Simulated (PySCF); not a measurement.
Bonds: Mo1-C2, Mo1-C4, Mo1-C5, Mo1-C6, Mo1-C7, Mo1-C15, Mo1-C17, Mo1-C18, Mo1-C19, Mo1-C20, Mo1-I28, Mo1-I29, C2-C3, C2-C4, C2-C7, C4-C5, C5-C6, C6-C7, C15-C16, C15-C17, C15-C20, C17-C18, C18-C19, C19-C20. C3 carries H8, H9, H10; C4 carries H11; C5 carries H12; C6 carries H13; C7 carries H14; C16 carries H21, H22, H23; C17 carries H24; C18 carries H25; C19 carries H26; C20 carries H27.

Geometry: PBE0-D3(BJ)/def2-SVP; GIAO absolute shieldings from PySCF 2.14, gas phase, scalar relativity only through the core potential, averaged over equivalent atoms.

At B3LYP/pcSseg-1 (def2-TZVP on I, def2-TZVP on Mo) (414 basis functions):
| atoms | σ (ppm) |
| --- | --- |
| C2/C15 | 62.4 |
| C4/C7/C17/C20 | 71.6 |
| C5/C6/C18/C19 | 89.6 |
| C3/C16 | 159.8 |
| H11/H14/H24/H27 | 26.09 |
| H12/H13/H25/H26 | 27.53 |
| H8/H9/H10/H21/H22/H23 | 29.10 |

Q: Estimate the result of repeating the calculation with PBE0/pcSseg-1 (def2-TZVP on I, def2-TZVP on Mo).

A: 
```tsv
atoms	σ at PBE0/pcSseg-1 (def2-TZVP on I, def2-TZVP on Mo)	change
C2/C15	69.1	+6.7
C4/C7/C17/C20	77.9	+6.3
C5/C6/C18/C19	96.0	+6.4
C3/C16	165.2	+5.4
H11/H14/H24/H27	25.89	-0.20
H12/H13/H25/H26	27.36	-0.17
H8/H9/H10/H21/H22/H23	28.99	-0.11
```

The largest change is at C2/C15 (carbon bonded to 3 C, Mo). Cost: 414 basis functions. The order of the carbon signals is the same at both levels.

I, Mo is described by an effective core potential, so it has no shielding of its own here; spin–orbit effects on the atoms bonded to it, which can be large, are absent, and the values of these neighbours are rough. The averaged C atoms aren't alike in the static structure (σ from 52 to 92 ppm); the average presumes fast exchange among these sites.

Of two timed runs behind this (inputs of 29 atoms), the shorter needed 1.7 min of wall time and the longer 2 min, on 2 threads of AMD EPYC 9R45. The hosts were shared with other jobs, which can slow a run.
